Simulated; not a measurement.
## Reading a saddle point

A first-order saddle point of C2H8GaN, closed shell, PBE0-D4/def2-TZVP, with one imaginary mode of 1367i cm⁻¹:

```xyz
12
angstrom
Ga -0.9783 -0.8102 1.0455
N 0.9278 -0.6590 0.4208
C 1.6379 0.2805 -0.4308
H 0.4653 -0.6414 1.8640
C -2.1003 0.2653 -0.1953
H 1.4877 -1.4789 0.6288
H 1.0202 1.1664 -0.5915
H 1.8498 -0.1546 -1.4157
H 2.5889 0.6053 0.0035
H -3.1343 0.3480 0.1402
H -1.6785 1.2720 -0.2816
H -2.0864 -0.1935 -1.1880
```

Program: an electronic-structure code. Basis: def2-TZVPP and def2-QZVPP. Cores are frozen in the correlated methods. Filled d shells of the heavier atoms are correlated. The def2 sets are not built for correlating such inner shells, so the correlated values are less sure here. Extrapolation: Hartree–Fock as exp(−7.88 √X), correlation as X^−2.97.

Task: Which contacts change along the imaginary mode, and what lies on either side? (A judgement: the text doesn't fix the answer.)

Result: By the calculation: The step is C₂H₈GaN ([CH3][NH][GaH][CH3]) → CH₃Ga ([CH3][Ga]) + CH₅N ([CH3][NH2]), with the molecules in contact on both sides. Shortening one way: N2–H4; lengthening the same way: Ga1–N2, Ga1–H4.
```json
{"pair": "N2–H4", "one side (Å)": "2.86", "saddle (Å)": "1.52", "other side (Å)": "1.01"}
{"pair": "Ga1–N2", "one side (Å)": "1.82", "saddle (Å)": "2.01", "other side (Å)": "2.41"}
{"pair": "Ga1–H4", "one side (Å)": "1.57", "saddle (Å)": "1.67", "other side (Å)": "2.89"}
```

Task: Which side is lower, and how far does the saddle lie above each? (An estimate is asked for; the value comes from the calculation.)

Result: Computed: The side with Ga1–N2, Ga1–H4 short is lower by 16.65 kcal/mol; the saddle lies 60.41 kcal/mol above it and 43.75 kcal/mol above the other (CCSD(T) at an estimated basis limit (MP2 extrapolated from triple and quadruple zeta, plus CCSD(T) − MP2 in triple zeta); electronic energies).

No T1 diagnostic of these runs exceeds 0.016. The restricted Hartree–Fock reference is unstable towards an unrestricted one at one or more of these structures.

Labels in which every atom is bracketed show which atoms are joined, not bond orders.

For scale, one of the runs: CCSD(T)/def2-TZVPP, 253 basis functions, launched by `dft run in.yaml --threads 8 --pin off --events-out ev --progress --plain --max-ram 19148MiB`. Time: 110 s of wall clock on 8 CPU threads of an Arm Neoverse V1; the host was shared. Peak host memory: 5.7 GiB.
